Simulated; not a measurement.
Results of a calculation; reference values are marked as such.
Problem. Am+, configuration [Rn] 5f7 7s1. Code: a radial shooting solver on a logarithmic mesh with Libxc functionals. Model: scalar-relativistic Kohn-Sham, PBE, spin-unpolarised, spherical densities, finite nucleus; Fermi nuclear charge, rms radius 5.9048 fm. Some entries of the table are withheld. Estimate them.

orbital  occ.  eigenvalue (eV)  <r^2> (bohr^2)
1s          2              (1)       0.0002390
2s          2        -23746.46        0.003554
2p          6        -19515.75        0.003231
3s          2        -6061.880         0.02276
3p          6              (2)         0.02471
3d         10        -3930.340         0.02063
4s          2        -1577.212          0.1043
4p          6        -1196.607          0.1227
4d         10        -829.6297          0.1333
4f         14              (3)          0.1300
5s          2        -358.6332          0.4384
5p          6        -239.0493          0.5601
5d         10        -117.4467          0.7717
6s          2         -57.0123           2.151
6p          6         -29.2083           3.415
7s          1          -9.0196           15.57
5f          7          -8.8199           2.288

Solution. 
(1) 1s eigenvalue (eV): -125406.0
(2) 3p eigenvalue (eV): -4895.886
(3) 4f eigenvalue (eV): -447.0007

Timing: the run behind this took 0.19 s of wall time on one thread (processor not recorded).
